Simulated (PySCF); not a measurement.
Compound: C9H14P (charge +1).
Bonds: C1–C2 (double), C2–C3, C3–P4, P4–C5, C5–C6 (double), C6–C7, C7–C8, C8–C9, P4–C10, C1–C10, C5–C9. Hydrogens: H11 on C1; H12 on C2; H13, H14 on C3; H15 on P4; H16 on C6; H17, H18 on C7; H19, H20 on C8; H21, H22 on C9; H23, H24 on C10.

NICS is the negative of the GIAO shielding at a point without a nucleus: at the ring centre (0) and 1 Å above and below it (1); zz is the component along the ring normal. Level: GIAO PBE0/pcSseg-1 (PySCF, non-relativistic, gas phase) on the GFN2-xTB geometry, one conformer.

Ring bond lengths (Å), with Mayer bond orders in brackets: C1–C2 1.321 (1.90), C2–C3 1.509 (1.02), C3–P4 1.828 (0.99), P4–C10 1.828 (1.00), C10–C1 1.509 (1.02); C5–C6 1.336 (1.76), C6–C7 1.486 (1.04), C7–C8 1.541 (1.04), C8–C9 1.540 (1.02), C9–C5 1.509 (0.98).

Q: What do the NICS probes read (ppm)?

A: 
| ring | type | NICS(0) | NICS(1), two faces | NICS(1)zz, two faces | rms pucker (Å) | centre to ring atoms, mean (Å) |
| --- | --- | --- | --- | --- | --- | --- |
| C1–C2–C3–P4–C10 | 5-membered ring with P; formal bonds 1 double, 4 single | -3.4 | -4.1 / -3.4 | -5.4 / -4.1 | 0.08 | 1.35 |
| C5–C6–C7–C8–C9 | 5-membered carbocycle; formal bonds 1 double, 4 single | -1.9 | -3.2 / -2.4 | -2.6 / -1.8 | 0.08 | 1.26 |

Q: What can be read from them?

A: 
- C1–C2–C3–P4–C10: mean NICS(1)zz -4.7 ppm, shielded. C3, P4, C10 have four or more neighbours; no verdict on aromaticity is drawn.
- C5–C6–C7–C8–C9: mean NICS(1)zz -2.2 ppm, near zero. C7, C8, C9 have four or more neighbours, so the value isn't read as a sign of a π ring current.

Q: What field does 7.05 T along the ring normal induce along that normal at the first NICS(1) probe listed for ring C5–C6–C7–C8–C9, 1 Å off the ring?

A: NICSzz × B0 = -2.6 ppm × 7.05 T = -18 μT, against the applied field.

Q: List the ring angles and the Hirshfeld charges of the ring atoms.

A: 
- C1–C2–C3–P4–C10: C1 117.7° (-0.026 e), C2 117.7° (-0.026 e), C3 102.9° (-0.080 e), P4 96.3° (+0.468 e), C10 103.0° (-0.081 e); sum 537.7° against 540° for a flat convex ring.
- C5–C6–C7–C8–C9: C5 112.5° (-0.054 e), C6 111.4° (+0.014 e), C7 104.3° (-0.051 e), C8 105.8° (-0.049 e), C9 102.7° (-0.063 e); sum 536.7° against 540° for a flat convex ring.

Q: How shielded are the nuclei of the rings and their hydrogens (means over atoms taken as equivalent)?

A: 
```csv
atoms,environment,σ isotropic (ppm),"principal values of the symmetric part, first atom (ppm)"
C1 (×2),alkene CH carbon,51.4,"-57.5, 70.5, 141.0"
C3 (×2),sp3 carbon bound to phosphorus,154.7,"128.4, 158.6, 179.0"
P4,phosphonium phosphorus,332.6,"282.2, 353.0, 362.7"
C5,fully substituted alkene carbon,66.4,"-28.5, 91.2, 136.4"
C6,alkene CH carbon,11.8,"-100.8, 1.9, 134.5"
C7,allylic carbon,145.6,"123.9, 143.1, 169.7"
C8,ring CH2 carbon,160.7,"129.3, 174.4, 178.5"
C9,allylic carbon,151.9,"125.8, 155.3, 174.7"
H11 (×2),vinylic hydrogen,25.19,"22.6, 25.2, 27.7"
H13 (×2),methylene hydrogen,28.37,"23.8, 27.1, 34.2"
H14 (×2),methylene hydrogen,28.08,"23.2, 25.3, 35.7"
H15,P–H hydrogen,25.14,"20.9, 22.9, 31.6"
H16,vinylic hydrogen,24.14,"21.6, 23.2, 27.6"
H17 (×2),methylene hydrogen,28.57,"24.0, 26.4, 35.3"
```

The list is cut; further classes of hydrogen are left out.

The PBE0/pcSseg-1 NMR shielding run behind this (24 atoms in its input) took 57 s (wall time) on one thread of Arm Neoverse V1, with a peak memory of 1.3 GiB. The host was shared, so the time is rough.
